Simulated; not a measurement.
A set of 12 reactions (hydrogenolysis), with CCSD(T)/CBS values in kJ/mol:

| reaction | ΔE |
| --- | --- |
| `C[S][GeH]([F])[Cl]` + H₂ → `C[S][GeH2][Cl]` + H–F | 35.7 |
| `CCNCO` + H₂ → `CCNC` + H₂O | -87.3 |
| `[OH][Al]([Cl])[CH2][SiH3]` + H₂ → `[SiH3][CH2][AlH][Cl]` + H₂O | 122.6 |
| `C#C[SiH2][PH][AlH2]` + H₂ → `C#C[SiH2]P` + `[AlH3]` | 80.1 |
| `O/C=C/CI` + H₂ → `C=CCI` + H₂O | -86.0 |
| `CC(O)(F)Br` + H₂ → `CC(F)Br` + H₂O | -56.4 |
| `CCCCCSC` + H₂ → `CSC` + `CCCC` | -56.9 |
| `C[SiH](C)[AlH][OH]` + H₂ → `C[SiH2]C` + `[OH][AlH2]` | -24.3 |
| `CCOc1ccccc1` + H₂ → `COc1ccccc1` + CH₄ | -54.3 |
| `[SiH3][SiH]([SiH3])[SiH3]` + H₂ → `[SiH3][SiH2][SiH3]` + SiH₄ | -5.6 |
| `C=C[SiH2]N[SiH2]O` + H₂ → `C=C[SiH2]N[SiH3]` + H₂O | 88.6 |
| `O[Si](O)(F)S` + H₂ → `O[SiH](O)F` + H₂S | 37.7 |

Isolated molecules relaxed with PBE0-D4/def2-TZVP; ΔE leaves out vibrations. CCSD(T)/CBS is the MP2 limit (def2-TZVPP, def2-QZVPP) plus CCSD(T) − MP2 in def2-TZVPP, frozen cores. This one scheme is used for every species. DFT in def2-TZVPP. B3LYP here is the variant with VWN-RPA as its local correlation; programs differ in this. def2 core potentials past Kr. For Br, Ge, I outer-core shells are correlated without core-valence functions, which leaves a few kJ/mol of doubt a bond. Scalar relativity is left out up to krypton. Each species was taken in one conformer, which may not be the lowest.

**Question.** Give the mean, mean absolute and largest difference (level minus CCSD(T)/CBS, kJ/mol) for: PBE-D4, PBE0-D4, B3LYP-D4, ωB97X-V, ωB97M-V, B2PLYP, PBE, B3LYP, HF/def2-TZVPP, SCS-MP2/def2-TZVPP, CCSD(T)/def2-TZVPP, MP2/def2-QZVPP, SCS-MP2/def2-QZVPP, HF/CBS(def2). (Estimate.)

**Answer.** Computed: 
```
             level   mean  mean absolute  largest
            PBE-D4    8.2            9.0     25.3
           PBE0-D4    3.5            6.1     15.5
          B3LYP-D4    1.7            5.8     15.2
           ωB97X-V    1.7            5.3     12.7
           ωB97M-V    1.7            5.0     10.3
            B2PLYP   -3.3            7.4    -18.2
               PBE    2.4            7.5     22.9
             B3LYP   -7.5           10.9    -30.3
     HF/def2-TZVPP  -20.4           20.7    -57.0
SCS-MP2/def2-TZVPP   -1.6            4.9    -10.7
CCSD(T)/def2-TZVPP   -0.2            2.6     -5.0
    MP2/def2-QZVPP    3.5            4.1      8.5
SCS-MP2/def2-QZVPP   -1.6            3.8     -8.4
      HF/CBS(def2)  -20.8           21.3    -57.3
```

The largest T1 diagnostic in the set is 0.014, for `C#C[SiH2][PH][AlH2]` (customary mark 0.02).

CCSD(T)/CBS is a level of theory with its own doubt, and the functionals carry their triple-zeta basis error, so these figures describe this set and don't rank the functionals.

Wall times of runs on species here (2 to 21 atoms): PBE-D4/def2-TZVPP single point (33 runs), 0.1 to 14 s each on 2 to 4 threads, plus one NVIDIA H100 GPU for 4 of the runs; CCSD(T)/def2-QZVPP single point (10 runs), 0.15 to 39 s each on 2 threads, plus one NVIDIA H100 GPU for 2 of the runs; PBE0-D4/def2-TZVP relaxation (33 runs), 0.15 s to 1.9 min each on 2 to 4 threads, plus one NVIDIA H100 GPU for 5 of the runs; PBE0-D4/def2-TZVP vibrational analysis (30 runs), 0.15 s to 5.2 min each on 2 to 4 threads, plus one NVIDIA H100 GPU for 2 of the runs. They ran on various AMD EPYC, Arm Neoverse and Intel Xeon processors (where recorded). Some hosts and some GPUs were shared, and the program was a development build.
